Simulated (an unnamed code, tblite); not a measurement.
Spin states of trans-[CoCl2(en)2]+ (C4H16Cl2CoN4⁺), formally d⁶, each relaxed with r2SCAN-D4/def2-SVP in the unnamed code. Electronic energies in the gas phase.

The xTB rows come from tblite. Correlated methods freeze 23 core orbitals; core or outer-core shells of Co are correlated, in sets that lack core-valence functions. Single mean-field runs in def2-TZVP are fitted with def2-universal-jkfit. The name describes the singlet; other states may take another shape.

Singlet geometry (D2 within 0.1 Å):

```
atom   x (Å)   y (Å)   z (Å)
 Co1   0.000   0.000   0.000
 Cl2  -1.845   0.020   1.274
 Cl3   1.845  -0.020  -1.274
  N4  -0.967  -0.994  -1.388
  C5  -0.525  -2.410  -1.346
  C6  -0.382  -2.782   0.113
  N7   0.487  -1.752   0.735
  H8  -1.967  -0.923  -1.167
  H9  -0.809  -0.610  -2.324
 H10  -1.234  -3.073  -1.869
 H11   0.448  -2.462  -1.859
 H12  -1.356  -2.737   0.624
 H13   0.034  -3.795   0.237
 H14   1.471  -1.918   0.492
 H15   0.390  -1.788   1.754
 N16   0.969   0.994   1.386
 C17   1.108   2.404   0.944
 C18  -0.201   2.788   0.289
 N19  -0.490   1.752  -0.734
 H20   0.407   0.940   2.244
 H21   1.895   0.598   1.574
 H22   1.354   3.072   1.786
 H23   1.932   2.437   0.216
 H24  -1.024   2.762   1.019
 H25  -0.155   3.796  -0.154
 H26   0.089   1.901  -1.569
 H27  -1.476   1.799  -1.005
```

Triplet geometry (C2 within 0.1 Å):

Cartesian coordinates in Å:
```
Co -0.009 -0.006 0.010
Cl -1.436 -0.879 1.489
Cl 1.422 0.870 -1.474
N 1.400 -1.650 0.362
C 2.464 -1.061 1.194
C 1.812 -0.141 2.208
N 0.989 0.856 1.482
H 0.905 -2.385 0.875
H 1.797 -2.069 -0.481
H 3.077 -1.822 1.706
H 3.126 -0.484 0.529
H 1.131 -0.706 2.864
H 2.567 0.356 2.838
H 1.585 1.572 1.049
H 0.343 1.318 2.127
N -1.387 1.657 -0.376
C -1.993 1.349 -1.683
C -2.272 -0.141 -1.731
N -1.008 -0.867 -1.462
H -2.098 1.655 0.362
H -0.956 2.584 -0.391
H -2.918 1.919 -1.871
H -1.262 1.624 -2.461
H -2.984 -0.428 -0.943
H -2.695 -0.435 -2.705
H -0.393 -0.843 -2.284
H -1.205 -1.846 -1.233
```

Quintet geometry (D2 within 0.1 Å):

```xyz
27

Co    0.001    0.001   -0.001
Cl    1.741    0.321    1.399
Cl   -1.739   -0.320   -1.401
N     0.236    2.001   -0.787
C    -0.836    2.836   -0.206
C    -1.000    2.487    1.264
N    -1.285    1.043    1.391
H     1.157    2.348   -0.504
H     0.196    2.031   -1.808
H    -0.629    3.914   -0.320
H    -1.764    2.612   -0.756
H    -0.064    2.688    1.809
H    -1.792    3.107    1.716
H    -2.257    0.843    1.138
H    -1.148    0.737    2.356
N    -0.269   -2.005    0.760
C     0.267   -2.940   -0.250
C     1.567   -2.383   -0.806
N     1.319   -1.039   -1.365
H     0.251   -2.086    1.639
H    -1.248   -2.221    0.961
H     0.433   -3.949    0.166
H    -0.484   -3.027   -1.051
H     2.310   -2.274    0.000
H     1.985   -3.073   -1.558
H     0.849   -1.106   -2.272
H     2.202   -0.546   -1.512
```

Run but left out: HF/STO-3G (singlet: restricted singlet, unstable in another Hartree–Fock run and untested here); HF/def2-TZVP, MP2/def2-TZVP (singlet: restricted singlet, unstable towards broken spin symmetry).

Only these spin states were relaxed.

Estimate which spin state lies lowest at each of these levels, and by how much: GFN1-xTB; GFN2-xTB; PBE-D4/def2-TZVP; r2SCAN-D4/def2-TZVP; B97M-V/def2-TZVP; r2SCANh-D4/def2-TZVP; PBE0-D4/def2-TZVP; RPA@PBE/def2-TZVP.


| level | triplet − singlet (kJ/mol) | quintet − singlet (kJ/mol) | lowest of these | remarks |
| --- | --- | --- | --- | --- |
| GFN1-xTB | 163.3 | 340.4 | singlet | – |
| GFN2-xTB | 113.3 | 251.1 | singlet | – |
| PBE-D4/def2-TZVP | 96.9 | 149.9 | singlet | restricted SCF unstable in HF (singlet) |
| r2SCAN-D4/def2-TZVP | 91.4 | 120.0 | singlet | restricted SCF unstable in HF (singlet) |
| B97M-V/def2-TZVP | 106.2 | 139.0 | singlet | restricted SCF unstable in HF (singlet) |
| r2SCANh-D4/def2-TZVP | 81.2 | 98.4 | singlet | restricted SCF unstable in HF (singlet) |
| PBE0-D4/def2-TZVP | 73.5 | 93.0 | singlet | restricted SCF unstable in HF (singlet) |
| RPA@PBE/def2-TZVP | 89.3 | 101.7 | singlet | restricted SCF unstable in HF (singlet) |

Change of the quintet − singlet gap on mixing in exact exchange, in kJ/mol: PBE to PBE0 (25 % exact exchange) -56.9; r2SCAN to r2SCANh (10 % exact exchange) -21.6. The xTB methods have no term that favours high spin, so they put low spin too low.

| state | donor atoms | mean metal–ligand distance (Å) | range (Å) | Mulliken spin on the metal (PBE0) |
| --- | --- | --- | --- | --- |
| singlet | 6 | 2.055 | 1.96–2.24 | 0 |
| triplet | 6 | 2.136 | 1.98–2.24 | 1.85 |
| quintet | 6 | 2.194 | 2.16–2.26 | 3.01 |

⟨S²⟩ at PBE0-D4/def2-TZVP: singlet 0.00 (pure 0.00), triplet 2.05 (pure 2.00), quintet 6.01 (pure 6.00).

Time and hardware: timed runs behind this (inputs of 27 atoms), on AMD EPYC 7R13, plus one NVIDIA H100 GPU. Among them: PBE-D4/def2-TZVP single point in the unnamed code (3 runs), 3.1 to 8.5 s each on one NVIDIA H100 GPU, with 2 threads; PBE0-D4/def2-TZVP single point in the unnamed code (3 runs), 2.3 to 12 s each on one NVIDIA H100 GPU, with 2 threads; r2SCANh-D4/def2-TZVP single point in the unnamed code (3 runs), 6 to 12 s each on one NVIDIA H100 GPU, with 2 threads; B97M-V/def2-TZVP single point in the unnamed code (3 runs), 4.6 to 9 s each on one NVIDIA H100 GPU, with 2 threads; r2SCAN-D4/def2-SVP relaxation in the unnamed code (3 runs), 19 to 53 s each on one NVIDIA H100 GPU, with 2 threads. This isn't a like-for-like benchmark. The hosts and some GPUs were shared, so the times are rough. The unnamed code was a development build.
